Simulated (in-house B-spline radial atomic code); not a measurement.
The outermost shell (largest non-relativistic mean radius) with and without relativity; Dirac values are averaged over j. Computed with a radial B-spline atomic code at the basis-set limit: non-relativistic Hartree-Fock and Dirac-Hartree-Fock, averages of the configuration (point nuclei without relativity, finite nuclei with it).

For ions that NIST doesn't list, the configuration is carried over from the isoelectronic series.

```
 ion           configuration  outermost shell  radius non-relativistic (bohr)  radius Dirac (bohr)  radius change (%)  level non-relativistic (eV)  level Dirac (eV)  spin-orbit splitting (eV)
Mt4+           [Rn] 5f14 6d5               6d                          1.6627               1.7004             2.2625                      -54.164           -51.588                     2.6081
Ds4+       [Rn] 5f14 6d5 7s1               7s                          2.6781               2.1973            -17.952                      -40.076           -50.112                          -
Rg4+       [Rn] 5f14 6d5 7s2               7s                          2.5769               2.1188             -17.78                      -41.967           -52.383                          -
Cn4+       [Rn] 5f14 6d6 7s2               7s                          2.5322               2.0629            -18.534                      -42.754           -54.095                          -
Fl4+       [Rn] 5f14 6d9 7s1               7s                             2.5               1.9739            -21.045                      -43.087           -57.021                          -
Mc4+      [Rn] 5f14 6d10 7s1               7s                          2.4617                1.924             -21.84                      -43.788           -58.832                          -
Lv4+      [Rn] 5f14 6d10 7s2               7s                           2.377               1.8628            -21.632                      -45.700           -61.267                          -
Ts4+  [Rn] 5f14 6d10 7s2 7p1               7p                          2.5326               2.3336            -7.8598                      -41.475           -44.878                     12.135
Og4+  [Rn] 5f14 6d10 7s2 7p2               7p                          2.4347               2.2462            -7.7418                      -43.763           -47.431                     14.022
```

Cost: 18 timed runs behind this took 0.12 to 2.3 s of wall time each (median 0.95 s), on one thread (processor not recorded).
